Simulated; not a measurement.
System: C₂H₈AlNO₂ (charge 0, singlet). SMILES: C[O][Al]([NH2])[O]C

Atoms: C1, O2, Al3, N4, O5, C6, H7, H8, H9, H10, H11, H12, H13, H14. Bonds: C1-O2, C1-H7, C1-H8, C1-H9, O2-Al3, Al3-N4, Al3-O5, N4-H10, N4-H11, O5-C6, C6-H12, C6-H13, C6-H14.

Optimised bond lengths (Å) and angles (degrees) at several levels: HF/def2-TZVP with the program; SVWN5/def2-TZVP with the program; wB97X-V/def2-TZVP with the program.

| coordinate | HF/def2-TZVP | SVWN5/def2-TZVP | wB97X-V/def2-TZVP |
|---|---|---|---|
| C1-O2 | 1.381 | 1.387 | 1.402 |
| C1-H7 | 1.086 | 1.106 | 1.096 |
| C1-H8 | 1.086 | 1.106 | 1.097 |
| C1-H9 | 1.088 | 1.109 | 1.098 |
| O2-Al3 | 1.663 | 1.679 | 1.687 |
| Al3-N4 | 1.754 | 1.749 | 1.760 |
| Al3-O5 | 1.663 | 1.679 | 1.687 |
| N4-H10 | 0.994 | 1.016 | 1.007 |
| O2-C1-H7 | 110.2 | 110.6 | 109.8 |
| O2-C1-H8 | 110.5 | 110.6 | 110.5 |
